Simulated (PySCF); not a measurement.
**Calibrating a computed gas-phase basicity (−ΔG)**

These are calculated values, ωB97X-D3(BJ)/def2-TZVP in PySCF (grid level 2) at geometries from PBE0-D3(BJ)/def2-SVP. Zero-point and thermal terms (298.15 K, 1 bar) come from unscaled PBE0-D3(BJ)/def2-SVP harmonic frequencies, with soft modes damped to free rotors in the entropy.

| molecule | computed / kJ/mol | measured / kJ/mol |
| --- | --- | --- |
| propanenitrile, `CCC#N` (C3H5N) | 775 | 763 |
| `N#Cc1cccnc1` (C6H4N2) | 854 | 845 |
| methylhydrazine, `CNN` (CH6N2) | 879 | 866 |
| butylamine, `CCCCN` (C4H11N) | 902 | 887 |
| `CCC(C)(C)N` (C5H13N) | 921 | ? |
| azetidine, `C1CNC1` (C3H7N) | 921 | 909 |
| diethylamine, `CCNCC` (C4H11N) | 932 | 919 |
| N,N-dimethylethylamine, `CCN(C)C` (C4H11N) | 941 | 929 |

Problem. Fit a straight line to the complete rows and predict the measured value of tert-amylamine, `CCC(C)(C)N` (C5H13N).

Solution. measured = -4.2 + 0.9909·computed (7 points, rms 2 kJ/mol, correlation 1.000). At 921 this gives 908 kJ/mol; the measured value is 904 kJ/mol, so the fit is off by 4.

Measured values: NIST Chemistry WebBook, evaluated or the median of agreeing entries.

(tert-amylamine) Run with `OMP_NUM_THREADS=1 python redox_run.py task.json out` on 1 thread of Arm Neoverse V1, a shared host. Structures, frequencies and single points: 28 min of wall time.
